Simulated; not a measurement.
Values are calculated unless marked as measured or tabulated.
All-electron atom: C IV in [He] 2s1. Code: a radial shooting solver on a logarithmic mesh with Libxc functionals. Model: non-relativistic Kohn-Sham, Wu-Cohen GGA, spin-unpolarised, spherical densities, point nucleus; without spin polarisation the odd electron is poorly described.

Radial electron density D(r) = 4 pi r^2 rho(r):

```
   r/bohr * D(r) (the largest magnitude, 6.16, reaches the edge; | marks zero)
  0.01679 |  *
  0.01848 |   *
   0.0205 |    *
  0.02257 |     *
  0.02504 |      *
  0.02757 |       *
  0.03035 |        *
  0.03367 |          *
  0.03706 |            *
  0.04113 |              *
  0.04527 |                *
  0.04983 |                   *
  0.05529 |                     *
  0.06086 |                         *
  0.06753 |                            *
  0.07434 |                               *
  0.08183 |                                   *
   0.0908 |                                       *
  0.09995 |                                          *
   0.1109 |                                              *
   0.1221 |                                                 *
   0.1355 |                                                   *
   0.1491 |                                                     *
   0.1641 |                                                      *
   0.1821 |                                                      *
   0.2005 |                                                     *
   0.2224 |                                                  *
   0.2448 |                                               *
   0.2695 |                                           *
   0.2991 |                                      *
   0.3292 |                                *
   0.3653 |                          *
   0.4021 |                     *
   0.4461 |                *
   0.4911 |            *
   0.5406 |         *
   0.5998 |       *
   0.6603 |      *
   0.7326 |      *
   0.8064 |      *
   0.8877 |      *
    0.985 |       *
    1.084 |       *
    1.203 |       *
    1.324 |      *
    1.458 |     *
    1.617 |    *
     1.78 |  *
    1.976 | *
    2.175 |*
    2.413 |*
    2.656 *
    2.924 *
    3.244 *
    3.571 *
    3.963 *
    4.362 *
```

D(r) has 2 maxima, at r = 0.172, 1.06 bohr, and minima at 0.733 bohr, inside which lie 2.08 electrons.

The run behind this took 0.05 s (wall time) on one thread (processor not recorded).
